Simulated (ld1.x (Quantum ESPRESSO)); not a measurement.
Building the ultrasoft potential for rubidium (Rb) (BLYP, fully relativistic).

Input for ld1.x (Quantum ESPRESSO) 7.5:

```
&input
   title='Rb', zed=37., rel=2, dft='BLYP', iswitch=3,
   config='[Kr] 4d-2 5s1 5p0', rel_dist='average',
   nld=5, rlderiv=5.20, eminld=-3.0, emaxld=5.0, deld=0.02
 /
 &inputp
   pseudotype=3, tm=.true., lloc=-1, rcloc=2.25,
   nlcc=.true., rcore=2.35,
   file_pseudopw='Rb.UPF', file_wfcaegen='ae.wfc', file_wfcncgen='nc.wfc', file_beta='beta', file_chi='chi', file_wfcusgen='us.wfc'
 /
5
5S  1  0   1.00   0.00  3.90  4.55  0.0
5S  1  0   0.00   0.80  3.90  4.55  0.0
4P  2  1   6.00   0.00  2.35  2.70  0.0
5P  3  1   0.00   0.00  2.35  2.70  0.0
4D  3  2  -2.00   0.30  4.20  4.80  0.0
 &test
   configts(1)='4p6 5s1 5p0'
 /
```

Command:

```bash
ld1.x < Rb.in > Rb.out
```

The program printed (shortened: banner, matrices, multipoles, cross overlaps and the repeated all-electron block are left out):

```
[... start of the log left out ...]
      Wfc-us  4D rcutus= 4.778  Estimated cut-off energy=     7.15 Ry

      Wfc   4D  rcut= 4.217  Using Troullier-Martins method
      Wfc-us  4D rcutus= 4.778  Estimated cut-off energy=     7.06 Ry

       Warning: n=2, l=1 expected 0 nodes, found 1
       Setting wfc to zero for this iteration
       (This warning will only be printed once per wavefunction)

       Zero norm: self consistency problem; state:  2 (l=  1, j=1.5)

       Warning: n=1, l=0 expected 0 nodes, found 1
       Setting wfc to zero for this iteration
       (This warning will only be printed once per wavefunction)

       Zero norm: self consistency problem; state:  3 (l=  0, j=0.5)

     ------------------- End of pseudopotential generation -------------------

     Computing logarithmic derivative in   5.18283
       Zero norm: self consistency problem; state:  1 (l=  1, j=0.5)
       Zero norm: self consistency problem; state:  2 (l=  1, j=1.5)
       Zero norm: self consistency problem; state:  3 (l=  0, j=0.5)
       Zero norm: self consistency problem; state:  1 (l=  1, j=0.5)
       Zero norm: self consistency problem; state:  2 (l=  1, j=1.5)
       Zero norm: self consistency problem; state:  3 (l=  0, j=0.5)
       Zero norm: self consistency problem; state:  1 (l=  1, j=0.5)
       Zero norm: self consistency problem; state:  2 (l=  1, j=1.5)
       Zero norm: self consistency problem; state:  3 (l=  0, j=0.5)

 %%%%%%%%%%%%%%%%%%%%%%%%%%%%%%%%%%%%%%%%%%%%%%%%%%%%%%%%%%%%%%%%%%%%%%%%%%%%%%
     Error in routine run_pseudo (1):
     Errors in PS-KS equation
 %%%%%%%%%%%%%%%%%%%%%%%%%%%%%%%%%%%%%%%%%%%%%%%%%%%%%%%%%%%%%%%%%%%%%%%%%%%%%%

     stopping ...
```

The run stopped because the pseudo-atom solver did not find the valence states with the expected number of nodes, which is the usual sign of a ghost state.

The run took about 0.59 s on one core of a shared server CPU.
